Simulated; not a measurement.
Reactions of `[AlH2][N]1[CH2][AlH]1`.

Computed with an electronic-structure code on PBE0-D4/def2-TZVP structures; ΔE is electronic, products minus reactants. CCSD(T)/CBS adds triple-zeta CCSD(T) − MP2 to the extrapolated MP2 energy (def2 sets, frozen cores). This one scheme is used for every species. DFT in def2-TZVPP. B3LYP here is the variant with VWN-RPA as its local correlation; programs differ in this. Each species was taken in one conformer, which may not be the lowest. Close contacts that the SMILES don't draw, and that count in the energies: Cl···Al 2.50 Å in `[CH3][Al]([CH3])[CH2]Cl`; Cl···Al 2.50 Å in `[CH3][Al]([AlH2])[CH2]Cl`; Al···F 2.01 Å in `CB(F)[NH][AlH2]`.

| reaction | ωB97X-V (kcal/mol) | B3LYP-D4 (kcal/mol) | HF/CBS(def2) (kcal/mol) | CCSD(T)/CBS(def2) (kcal/mol) |
| --- | --- | --- | --- | --- |
| `[AlH2][N]1[CH2][AlH]1` + `BSB` → `B[S][AlH2]` + `B[N]1[CH2][AlH]1` | -16.6 | -16.8 | -16.3 | -16.0 |
| `[AlH2][N]1[CH2][AlH]1` + `[CH3][Al]([CH3])[CH2]Cl` → `[CH3][Al]([AlH2])[CH2]Cl` + `C[N]1[CH2][AlH]1` | 39.1 | 40.2 | 40.6 | 40.7 |
| `[AlH2][N]1[CH2][AlH]1` + `NBO` → `OB[NH][AlH2]` + `[CH2]1[NH][AlH]1` | 5.1 | 5.7 | 5.8 | 5.1 |
| `[AlH2][N]1[CH2][AlH]1` + `[OH][AlH2]` → `[AlH2][O][AlH2]` + `[CH2]1[NH][AlH]1` | -13.5 | -13.3 | -16.0 | -13.0 |
| `[AlH2][N]1[CH2][AlH]1` + `C=CCl` → `[AlH2]/[CH]=C/Cl` + `[CH2]1[NH][AlH]1` | 20.6 | 21.0 | 22.3 | 21.1 |
| `[AlH2][N]1[CH2][AlH]1` + `CB(N)F` → `CB(F)[NH][AlH2]` + `[CH2]1[NH][AlH]1` | 3.4 | 5.4 | 6.3 | 3.1 |
| `[AlH2][N]1[CH2][AlH]1` + `CC=N` → `C[C](=N)[AlH2]` + `[CH2]1[NH][AlH]1` | 28.5 | 29.0 | 31.6 | 28.8 |

Largest T1 diagnostic: 0.015, for `C[N]1[CH2][AlH]1`.

Wall-clock times of runs on species here (5 to 13 atoms): PBE0-D4/def2-TZVPP single point (18 runs), 0.6 to 7 s each; wB97X-V/def2-TZVPP single point (18 runs), 1.5 to 18 s each; PBE0-D4/def2-TZVP relaxation (18 runs), 2.9 s to 3.5 min each; PBE0-D4/def2-TZVP vibrational analysis (16 runs), 15 s to 2.7 min each. They ran on 2 to 4 threads of various AMD EPYC, Arm Neoverse and Intel Xeon processors (where recorded). Some hosts were shared with other jobs. The program was a development build.
